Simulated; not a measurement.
Calculated with an electronic-structure code (gas phase, PBE0-D4/def2-TZVP geometries, no zero-point term in ΔE). CCSD(T)/CBS adds triple-zeta CCSD(T) − MP2 to the extrapolated MP2 energy (def2 sets, frozen cores). Functionals use def2-TZVPP. B3LYP here is the variant with VWN-RPA as its local correlation; programs differ in this. Each species was taken in one conformer, which may not be the lowest.

`CBC(C)F` + `[SiH3]S` → `CBS[SiH3]` + `CCF`  (ligand exchange at a B–C bond)

```json
{"level": "PBE0-D4", "ΔE (kcal/mol)": "-22.8", "difference from CCSD(T)/CBS": "-0.2"}
{"level": "B3LYP-D4", "ΔE (kcal/mol)": "-22.1", "difference from CCSD(T)/CBS": "0.5"}
{"level": "ωB97M-V", "ΔE (kcal/mol)": "-21.3", "difference from CCSD(T)/CBS": "1.3"}
{"level": "PBE0", "ΔE (kcal/mol)": "-22.7", "difference from CCSD(T)/CBS": "-0.1"}
{"level": "SCS-MP2/def2-TZVPP", "ΔE (kcal/mol)": "-23.3", "difference from CCSD(T)/CBS": "-0.7"}
{"level": "CCSD/def2-TZVPP", "ΔE (kcal/mol)": "-22.0", "difference from CCSD(T)/CBS": "0.6"}
{"level": "SCS-MP2/def2-QZVPP", "ΔE (kcal/mol)": "-23.2", "difference from CCSD(T)/CBS": "-0.6"}
{"level": "HF/CBS(def2)", "ΔE (kcal/mol)": "-21.2", "difference from CCSD(T)/CBS": "1.4"}
{"level": "MP2/CBS(def2)", "ΔE (kcal/mol)": "-24.0", "difference from CCSD(T)/CBS": "-1.4"}
{"level": "CCSD/CBS(def2)", "ΔE (kcal/mol)": "-21.9", "difference from CCSD(T)/CBS": "0.7"}
{"level": "CCSD(T)/CBS", "ΔE (kcal/mol)": "-22.6", "difference from CCSD(T)/CBS": "0"}
```

Largest T1 diagnostic among the species: 0.013.

In def2-TZVPP, CCSD(T) changes the Hartree–Fock value by −1.4 kcal/mol (the triples alone add −0.7 kcal/mol) and MP2 changes it by −2.8 kcal/mol.

CCSD(T)/CBS has its own doubt, a few kJ/mol and more with outer-core shells, so smaller differences from it don't rank the levels.

Wall-clock times of runs on species here (6 to 13 atoms): PBE0-D4/def2-TZVPP single point (4 runs), 1.6 to 4.8 s each on 2 to 4 threads; B97M-V/def2-TZVPP single point (3 runs), 4.8 to 13 s each on 2 threads; MP2/def2-QZVPP single point (4 runs), 5.5 to 33 s each on 2 to 4 threads; CCSD(T)/def2-TZVPP single point (4 runs), 8 s to 7.6 min each on 2 to 4 threads. They ran on Arm Neoverse V1 or Arm Neoverse V2 (where recorded). Some hosts were shared, so the times are rough. The program was a development build.
